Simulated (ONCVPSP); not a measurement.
# Pseudopotential generation for rhodium: ONCV, LDA (Perdew-Wang 92), scalar-relativistic.

```
Element                 : Rh (Z = 45)
Generator               : ONCVPSP 4.0.1
Type                    : optimised norm-conserving Vanderbilt (ONCV)
Functional              : LDA (Perdew-Wang 92)
Relativity              : scalar-relativistic
Frozen core             : [Kr]
Valence charge          : 9
Reference configuration : 4d8 5s0.5 5p0.5
Partial waves           : 5s: rc 2.70 bohr, ncon 4, nbas 7, qcut 2.3 1/bohr, 1 projector; 5p: rc 3.25 bohr, ncon 4, nbas 7, qcut 2.4 1/bohr, 1 projector; 4d: rc 1.90 bohr, ncon 4, nbas 8, qcut 8.3 1/bohr, 2 projectors, debl 3.3 Ha; f scattering state at 0.09 Ha: rc 3.55 bohr, ncon 4, nbas 7, qcut 3 1/bohr, 2 projectors, debl 2.9 Ha
Local potential         : polynomial inside 1.40 bohr (lpopt 5, dvloc0 0 Ha)
Core correction         : Teter function, fcfact 6, rcfact 1.2
```

(1) Estimate the cutoffs (Ha) at which the residual kinetic energy of the hardest occupied pseudo-wave falls to 1 and 0.1 mHa per electron.

(2) What does a ghost test show?

(3) Which valence shell sets the plane-wave cutoff?

## Answers

(1) 23 Ha and 27 Ha.

(2) Ghosts flagged at negative energy: s at -102.1 eV, p at -22.7 eV; GHOST(+) flagged for f at 503.3 eV. A true bound ghost makes a file unfit for plane-wave use.

(3) 4d: 23 Ha for 1 mHa per electron, against 6 Ha for 5s.

Its largest configuration-test error is -3.5 meV (4d8 5s0 5p0). 2 of 4 tests not solved or not reliable.

Timing: the ONCVPSP run behind this took 6 s (wall time) on one thread (processor not recorded).
